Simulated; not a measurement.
Consider the substitution at a C–O bond: `BCOC(F)F` + `C=C=N` → `BCN=C=C` + `OC(F)F`.

Computed with an electronic-structure code on PBE0-D4/def2-TZVP structures; ΔE is electronic, products minus reactants. CCSD(T)/CBS adds triple-zeta CCSD(T) − MP2 to the extrapolated MP2 energy (def2 sets, frozen cores). This one scheme is used for every species. DFT in def2-TZVPP. B3LYP here is the variant with VWN-RPA as its local correlation; programs differ in this. HSE06 is defined as in plane-wave codes. One conformer a species, not always the lowest.

`BCOC(F)F`:

Z-matrix (Å, degrees):
```
C
O 1 1.429
B 1 1.551 2 118.2
H 1 1.099 2 105.1 3 -118.1
H 1 1.100 2 110.4 3 130.4
C 2 1.347 1 114.1 3 -67.9
H 3 1.195 1 122.8 2 0.3
H 3 1.195 1 117.3 2 -177.9
F 6 1.363 2 111.0 1 -71.9
F 6 1.337 2 107.7 1 171.0
H 6 1.098 2 113.9 1 49.2
```

`C=C=N`:

```xyz
6

C     0.181    0.536   -0.788
C     0.005   -0.293    0.204
N    -0.101   -1.146    1.066
H    -0.561    0.611   -1.572
H     1.063    1.161   -0.826
H    -0.587   -0.869    1.916
```

`BCN=C=C`:

Cartesian coordinates in Å:
```
B -0.485 -0.828 1.892
C -0.709 0.267 0.814
N -0.654 -0.175 -0.564
C 0.230 0.108 -1.341
C 1.145 0.367 -2.240
H -0.504 -0.485 3.038
H -0.316 -1.976 1.611
H -0.037 1.118 1.011
H -1.720 0.657 1.013
H 2.008 -0.276 -2.342
H 1.042 1.223 -2.893
```

`OC(F)F`:

Z-matrix (Å, degrees):
```
C
F 1 1.355
F 1 1.355 2 105.7
O 1 1.346 2 111.4 3 -121.2
H 1 1.091 2 109.4 3 117.7
H 4 0.966 1 108.8 2 58.9
```

| level | ΔE (kJ/mol) | difference from CCSD(T)/CBS |
| --- | --- | --- |
| LDA (SPW92) | -34.2 | 0.8 |
| PBE-D4 | -35.3 | -0.3 |
| revPBE-D4 | -36.1 | -1.1 |
| BLYP-D4 | -32.8 | 2.2 |
| r2SCAN-D4 | -31.4 | 3.6 |
| B97M-V | -28.3 | 6.7 |
| PBE0-D4 | -36.0 | -1.0 |
| B3LYP-D4 | -33.4 | 1.6 |
| r2SCANh-D4 | -32.3 | 2.7 |
| r2SCAN0-D4 | -33.4 | 1.6 |
| HSE06-D4 | -36.2 | -1.2 |
| BHLYP-D4 | -32.9 | 2.1 |
| CAM-B3LYP-D4 | -31.9 | 3.1 |
| ωB97X-V | -30.4 | 4.6 |
| ωB97M-V | -30.8 | 4.2 |
| B2PLYP | -35.7 | -0.7 |
| PBE-QIDH | -38.1 | -3.1 |
| PBE | -35.6 | -0.6 |
| revPBE | -37.0 | -2.0 |
| BLYP | -33.5 | 1.5 |
| r2SCAN | -31.5 | 3.5 |
| PBE0 | -36.3 | -1.3 |
| B3LYP | -33.9 | 1.1 |
| r2SCANh | -32.3 | 2.7 |
| HSE06 | -36.4 | -1.4 |
| BHLYP | -33.2 | 1.8 |
| CAM-B3LYP | -32.1 | 2.9 |
| LC-ωPBE | -34.7 | 0.3 |
| MP2/def2-SVP | -44.0 | -9.0 |
| HF/def2-TZVPP | -31.9 | 3.1 |
| MP2/def2-TZVPP | -41.3 | -6.3 |
| SCS-MP2/def2-TZVPP | -38.0 | -3.0 |
| CCSD/def2-TZVPP | -33.5 | 1.5 |
| CCSD(T)/def2-TZVPP | -33.9 | 1.1 |
| HF/def2-QZVPP | -31.9 | 3.1 |
| MP2/def2-QZVPP | -41.9 | -6.9 |
| SCS-MP2/def2-QZVPP | -38.7 | -3.7 |
| HF/CBS(def2) | -31.9 | 3.1 |
| MP2/CBS(def2) | -42.3 | -7.3 |
| CCSD/CBS(def2) | -34.5 | 0.5 |
| CCSD(T)/CBS | -35.0 | 0 |

Largest T1 diagnostic among the species: 0.015.

Leaving LDA and LC-ωPBE aside and taking each functional with its dispersion term where it has one, the values spread over 9.8 kJ/mol, from PBE-QIDH to B97M-V.

CCSD(T)/CBS has its own doubt, a few kJ/mol and more with outer-core shells, so smaller differences from it don't rank the levels.

Wall times of runs on species here (6 to 11 atoms): revPBE-D4/def2-TZVPP single point (4 runs), 0.5 to 2.4 s each; PBE0-D4/def2-TZVPP single point (4 runs), 0.6 to 2.9 s each; B3LYP-D4/def2-TZVPP single point (4 runs), 0.75 to 5.5 s each; CCSD(T)/def2-SVP single point (4 runs), 0.4 to 7.5 s each; PBE0-D4/def2-TZVP relaxation (4 runs), 7.5 s to 1.7 min each; CCSD(T)/def2-TZVPP single point (4 runs), 4.2 s to 8.4 min each. They ran on 2 to 4 threads of Arm Neoverse V2 (where recorded). Some hosts were shared with other jobs. The program was a development build.
